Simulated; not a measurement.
Reaction (silylene formation by 1,1-elimination): `S[SiH2]C1=CC1` → `C1=CC1` + `[SiH]S`

Isolated molecules relaxed with PBE0-D4/def2-TZVP; ΔE leaves out vibrations. CBS: MP2 limit from def2 TZ/QZ plus the TZ coupled-cluster correction, frozen cores. This one scheme is used for every species. Functionals use def2-TZVPP. One conformer a species, not always the lowest.

CCSD(T)/CBS gives +192.0 kJ/mol.

Q: Another level gave +197.5 kJ/mol. Which?
A. PBE-D4/def2-TZVPP
B. PBE/def2-TZVPP
C. SCS-MP2/def2-TZVPP
D. PBE0/def2-TZVPP

A: C. SCS-MP2/def2-TZVPP 197.5, PBE 173.8, PBE-D4 183.6, PBE0 188.0 kJ/mol.

Largest T1 diagnostic among the species: 0.016.

From PBE to PBE0 (25 % exact exchange), in def2-TZVPP and without D4, ΔE moves by +14.3 kJ/mol. In def2-TZVPP, CCSD(T) changes the Hartree–Fock value by +4.5 kJ/mol (the triples alone add +1.8 kJ/mol) and MP2 changes it by +24.6 kJ/mol.

CCSD(T)/CBS has its own doubt, a few kJ/mol and more with outer-core shells, so smaller differences from it don't rank the levels.

Wall-clock times of runs on species here (4 to 11 atoms): PBE-D4/def2-TZVPP single point (3 runs), 0.35 to 1.1 s each; PBE0-D4/def2-TZVP vibrational analysis (2 runs), 9.5 to 30 s each. They ran on 2 to 4 threads of AMD EPYC 9R45 (where recorded). Some hosts were shared, so the times are rough. The program was a development build.
